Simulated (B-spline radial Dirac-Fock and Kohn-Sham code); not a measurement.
## Subshell photoionisation cross sections of At⁵⁺ against photon energy

System: At⁵⁺, [Xe] 4f14 5d10 6s2.

Level of theory: Dirac-Hartree-Slater photoionisation with all multipoles and Dirac-Fock thresholds; a radial B-spline solver. Values are in kb per electron; a dash marks an energy below the computed threshold.

```
hν (eV)   2p1/2     3d5/2    4p1/2     4p3/2     5d3/2
    122       –         –        –         –       262
    142       –         –        –         –       130
    191       –         –        –         –      31.9
    231       –         –        –         –      17.9
    252       –         –        –         –      16.0
    356       –         –        –         –      16.4
    731       –         –        –         –      13.1
    832       –         –        –      46.5      11.5
   2980       –      56.3     6.74      8.09      1.37
   3110       –      50.5     6.35      7.50      1.25
   4630       –      16.7     3.46      3.58     0.486
   6110       –      7.31     2.12      2.04     0.236
   6180       –      7.06     2.08      1.99     0.228
  10100       –      1.47    0.800     0.675    0.0560
  58700   0.213   0.00235   0.0112   0.00619  0.000138
  91400  0.0588  0.000417  0.00330   0.00162  2.65e-05
  95600  0.0515  0.000350  0.00291   0.00141  2.24e-05
 114000  0.0307  0.000176  0.00177  0.000817  1.16e-05
 121000  0.0258  0.000140  0.00149  0.000679  9.31e-06
 123000  0.0246  0.000131  0.00143  0.000646  8.76e-06
```

At 123000 eV the multipoles beyond E1 give 36.2 % of 2p1/2, 61.3 % of 3d5/2, 35.0 % of 4p1/2, 38.4 % of 4p3/2, 58.4 % of 5d3/2.

Run: 6.2 s of CPU time on 1 thread of Intel(R) Xeon(R) Platinum 8375C CPU @ 2.90GHz (shared host), peak memory 0.43 GiB.
